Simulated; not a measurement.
CHO$_{2}$ (SMILES [O]C=O), doublet, geometry from GFN2-xTB. Base run: the program with SVWN5/3-21G.

Geometry (Å):
```xyz
4

O      1.1562    -0.0131     0.0098
C     -0.0246     0.1915     0.0005
O     -1.1155    -0.3045    -0.0106
H     -0.1786     1.3921     0.0033
```
Charge 0, spin multiplicity 2.
Orbitals are unrestricted.
All else is at the program's defaults.
Base energy -186.61857 Eh.

Variants of this job, named by their change:

| change | ΔE vs base (kcal/mol) | <S^2> |
|---|---|---|
| base | 0.000 | 0.752 |
| charge = 1; multiplicity = 3; reference = restricted open-shell | 285.9 | 2.000 |
| charge = 2; multiplicity = 2 | [?] | [?] |
| charge = 0; multiplicity = 6; reference = restricted open-shell | [?] | 8.750 |
| charge = 0; multiplicity = 4 | [?] | [?] |
| charge = 0; multiplicity = 6 | 400.9 | 8.753 |
| charge = 1; multiplicity = 3 | 284.9 | 2.005 |
| reference = restricted open-shell | 0.401 | 0.750 |
| charge = 1; multiplicity = 1 | 271.4 | 0.000 |
| charge = -1; multiplicity = 1 | -34.44 | 0.000 |
| charge = 2; multiplicity = 2; reference = restricted open-shell | 791.1 | 0.750 |

Task: Fill in the missing entries.

Result: 
- charge = 2; multiplicity = 2, ΔE vs base (kcal/mol): 790.2
- charge = 2; multiplicity = 2, <S^2>: 0.759
- charge = 0; multiplicity = 6; reference = restricted open-shell, ΔE vs base (kcal/mol): 402.0
- charge = 0; multiplicity = 4, ΔE vs base (kcal/mol): 153.9
- charge = 0; multiplicity = 4, <S^2>: 3.752

All states are at the same geometry, so the differences are vertical. Another spin state of an ion may lie lower. Anions depend strongly on diffuse functions, and one that lies above the neutral species isn't bound at this level. A row whose <S^2> is well above S(S+1) is a mixture of spin states.
